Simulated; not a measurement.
All-electron atom: Am1.5+ in [Rn] 5f6.5 7s1 (fractional occupations, a model configuration). Calculated with a radial shooting solver on a logarithmic mesh with Libxc functionals: scalar-relativistic Kohn-Sham, PBEsol, spin-unpolarised, spherical densities, finite nucleus; Fermi nuclear charge, rms radius 5.9048 fm.

Normalised radial functions P(r) = r R(r), r in bohr:

| r | 5p | 6s | 5f |
|---|---|---|---|
| 0.0009956 | 0.0062 | 0.0744 | 0.0000 |
| 0.00136 | 0.0101 | 0.0891 | 0.0000 |
| 0.001873 | 0.0167 | 0.1053 | 0.0000 |
| 0.002559 | 0.0272 | 0.1205 | 0.0000 |
| 0.003524 | 0.0446 | 0.1330 | 0.0000 |
| 0.004814 | 0.0711 | 0.1376 | 0.0000 |
| 0.00663 | 0.1127 | 0.1284 | 0.0000 |
| 0.009057 | 0.1712 | 0.0980 | 0.0001 |
| 0.01247 | 0.2510 | 0.0385 | 0.0003 |
| 0.01704 | 0.3398 | -0.0464 | 0.0010 |
| 0.02347 | 0.4136 | -0.1428 | 0.0030 |
| 0.03206 | 0.4128 | -0.2024 | 0.0085 |
| 0.0438 | 0.2673 | -0.1669 | 0.0225 |
| 0.06031 | -0.0660 | 0.0023 | 0.0562 |
| 0.0824 | -0.4509 | 0.2185 | 0.1234 |
| 0.1135 | -0.5700 | 0.2699 | 0.2402 |
| 0.155 | -0.1242 | -0.0029 | 0.3826 |
| 0.2135 | 0.6309 | -0.3632 | 0.4747 |
| 0.2916 | 0.7683 | -0.2577 | 0.3823 |
| 0.4016 | -0.1583 | 0.3305 | 0.0272 |
| 0.5487 | -1.2254 | 0.5521 | -0.4651 |
| 0.7556 | -1.3548 | -0.0923 | -0.8535 |
| 1.032 | -0.7317 | -0.8707 | -0.9313 |
| 1.422 | -0.2014 | -0.9845 | -0.7515 |
| 1.942 | -0.0280 | -0.5702 | -0.4868 |
| 2.653 | -0.0016 | -0.1863 | -0.2568 |
| 3.654 | 0.0000 | -0.0305 | -0.1052 |
| 4.992 | 0.0000 | -0.0023 | -0.0320 |
| 6.874 | 0.0000 | -0.0001 | -0.0059 |
| 9.391 | 0.0000 | 0.0000 | -0.0006 |

5p: eigenvalue -245.55 eV, 3 radial nodes at r = 0.0572, 0.163, 0.385 bohr, <r> = 0.706 bohr, 90 % of the charge inside 1.00 bohr. 6s: eigenvalue -62.993 eV, 5 radial nodes at r = 0.0145, 0.0601, 0.155, 0.339, 0.731 bohr, <r> = 1.38 bohr, 90 % of the charge inside 1.96 bohr. 5f: eigenvalue -14.819 eV, 1 radial node at r = 0.409 bohr, <r> = 1.29 bohr, 90 % of the charge inside 2.10 bohr.

The calculation behind this took 0.25 s on one thread (processor not recorded).
